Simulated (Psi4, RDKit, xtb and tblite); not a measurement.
Internal rotation in SMILES CCc1ccc(C=O)cc1 (C9H10O). Scanned: dihedral C1–C2–C3–C4; all other coordinates were relaxed at GFN2-xTB. Points at φ and −φ are mirror images. Heavy atoms are numbered in the order of the SMILES CCc1ccc(C=O)cc1, hydrogens after them in the order of the atoms that carry them; the mirror image has the same energies with the sign of each dihedral reversed.

Levels: GFN2-xTB (xtb and tblite); MMFF94 // GFN2-xTB (RDKit); PBE/def2-SVP // GFN2-xTB (Psi4); PBE-D3(BJ)/def2-SVP // GFN2-xTB (Psi4).

Energies relative to the lowest point of each profile, in kcal/mol:

```json
[
 {"φ / °": "-120", "GFN2-xTB": "0.45", "MMFF94": "0.32", "PBE/def2-SVP": "0.35"},
 {"φ / °": "-40", "GFN2-xTB": "1.02", "MMFF94": "0.91", "PBE/def2-SVP": "0.66"},
 {"φ / °": "-20", "GFN2-xTB": "1.16", "MMFF94": "1.16", "PBE/def2-SVP": "0.58"},
 {"φ / °": "0", "GFN2-xTB": "1.14", "MMFF94": "1.17", "PBE/def2-SVP": "0.43"},
 {"φ / °": "20", "GFN2-xTB": "1.16", "MMFF94": "1.16", "PBE/def2-SVP": "0.58"},
 {"φ / °": "40", "GFN2-xTB": "1.02", "MMFF94": "0.91", "PBE/def2-SVP": "0.66"},
 {"φ / °": "60", "GFN2-xTB": "0.43", "MMFF94": "0.39", "PBE/def2-SVP": "0.29"},
 {"φ / °": "80", "GFN2-xTB": "0.00", "MMFF94": "0.00", "PBE/def2-SVP": "0.00"},
 {"φ / °": "120", "GFN2-xTB": "0.45", "MMFF94": "0.32", "PBE/def2-SVP": "0.35"},
 {"φ / °": "140", "GFN2-xTB": "1.02", "MMFF94": "0.83", "PBE/def2-SVP": "0.66"},
 {"φ / °": "160", "GFN2-xTB": "1.17", "MMFF94": "1.16", "PBE/def2-SVP": "0.53"},
 {"φ / °": "180", "GFN2-xTB": "1.15", "MMFF94": "1.18", "PBE/def2-SVP": "0.34"}
]
```

What does PBE-D3(BJ)/def2-SVP give at the same points?

-120: 0.38; -40: 0.70; -20: 0.62; 0: 0.46; 20: 0.62; 40: 0.70; 60: 0.31; 80: 0.00; 120: 0.38; 140: 0.70; 160: 0.57; 180: 0.37 (kcal/mol).
